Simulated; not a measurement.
Born–Oppenheimer molecular dynamics of AlFH3NSi (7 atoms, charge 0, multiplicity 1). It starts at the highest image of a converged band. Of that band: Neighbouring images differ by up to 1.3 eV, so the band resolves the path poorly. A vibrational analysis at the climbing image gives one clearly imaginary mode, 1487i cm⁻¹: a first-order saddle point.

Method: RKS PBE0/def2-SVP.

| Quantity | Value |
| --- | --- |
| ensemble | NVE (velocity Verlet) |
| time step | 0.5 fs |
| steps asked | 200 |
| starting velocities drawn for | 300 K |
| seed | 11072 |

First frame:

```xyz
7
Properties=species:S:1:pos:R:3
F -1.668 -1.639 0.424
Si -0.658 -1.059 -0.742
N 0.814 0.042 0.269
Al -0.285 1.263 -0.360
H 0.895 -1.164 -0.543
H 1.498 -0.291 0.940
H -0.534 2.781 -0.033
```

Problem. What does the run give?

Solution. The run went to its last step.

```yaml
steps_done: 200
time_covered: 100 fs
mean_temperature_over_the_second_half: 2014 K
spread_of_the_potential_energy_over_the_second_half: 56.9 meV per atom
mean_potential_energy_of_the_second_half_above_the_start: -158.3 meV per atom
```

The conserved energy stayed within 0.2 meV per atom of its start (net change 0.028 meV per atom), so the integration is sound. The system heated up, since it started high on the potential surface and ran downhill. A run of 0.1 ps of so small a system gives no equilibrium averages. The orbitals stay closed-shell, which can raise the energy where a bond breaks towards radicals; this wasn't checked here.

Problem. What happens to the structure?

Solution. The step under study would form N3–H5 and break Si2–H5. These pairs go: N3–H5 1.46 → 2.65 Å, Si2–H5 1.57 → 1.53 Å. In the last frame they stand as before the step (other bonds may differ from the relaxed reactants and products). It ends as one piece, AlFH3NSi. Pairs count as bonded within 1.25 times the sum of covalent radii (0.12 Å more for H–H). The details hang on the random start.

Problem. How do temperature and energy run in time?

Solution. 
```tsv
time (fs)	T (K)	potential energy less start (eV)	conserved less start (meV/atom)
0.0	300	0.000	0.00
8.0	239	0.040	0.06
16.0	2093	-1.160	-0.11
24.0	2488	-1.415	-0.03
32.0	2612	-1.495	-0.19
40.0	1827	-0.987	0.01
48.0	2560	-1.462	-0.14
56.0	1190	-0.575	0.05
64.0	1672	-0.886	0.02
72.0	3262	-1.916	-0.17
80.0	1822	-0.983	0.02
88.0	2138	-1.188	-0.09
96.0	1889	-1.028	-0.08
```

Run time: 4.5 min on 1 thread of Intel(R) Xeon(R) 6975P-C (Granite Rapids) (shared host), peak memory 0.16 GiB.
